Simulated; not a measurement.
Program: an electronic-structure code. Geometries: PBE0-D4/def2-TZVP. ΔE: electronic, gas phase. CCSD(T)/CBS adds triple-zeta CCSD(T) − MP2 to the extrapolated MP2 energy (def2 sets, frozen cores). This one scheme is used for every species. DFT in def2-TZVPP. B3LYP here is the variant with VWN-RPA as its local correlation; programs differ in this. Each species was taken in one conformer, which may not be the lowest.

Reaction (cleavage of the Si–Si bond): `F[SiH2][SiH3]` + `CNCS` → `CNCS[SiH3]` + `F[SiH3]`

(1) Is it downhill or uphill in electronic energy at CCSD(T)/CBS, and by how much? (Best estimate.)

(2) What do these levels give: r2SCAN-D4, ωB97X-V, B2PLYP, PBE, PBE0, B3LYP, HF/def2-TZVPP, SCS-MP2/def2-TZVPP, CCSD(T)/def2-TZVPP, MP2/def2-QZVPP, HF/CBS(def2), CCSD/CBS(def2)? (Best estimate.)

Largest T1 diagnostic among the species: 0.012.

Results:

(1) The program gave: Downhill: ΔE = -74.0 kJ/mol.

(2) The program gave: r2SCAN-D4 -75.1, ωB97X-V -68.8, B2PLYP -74.0, PBE -62.6, PBE0 -64.5, B3LYP -67.7, HF/def2-TZVPP -72.9, SCS-MP2/def2-TZVPP -80.7, CCSD(T)/def2-TZVPP -72.3, MP2/def2-QZVPP -85.4, HF/CBS(def2) -72.8, CCSD/CBS(def2) -71.6 kJ/mol.

The D4 term adds −5.6 kJ/mol with B3LYP and −3.1 kJ/mol with PBE0; it sums over pairs of atoms, weighted by their polarisabilities, and B3LYP, whose exchange is more repulsive, gets the larger term.

Wall times of runs on species here (5 to 14 atoms): PBE0-D4/def2-TZVPP single point (4 runs), 0.55 to 3.3 s each; CCSD(T)/def2-TZVPP single point (4 runs), 1.4 s to 7.1 min each. They ran on 2 to 4 threads of AMD EPYC 7B13 or Intel Xeon Platinum 8488C (where recorded). Some hosts were shared with other jobs. The program was a development build.
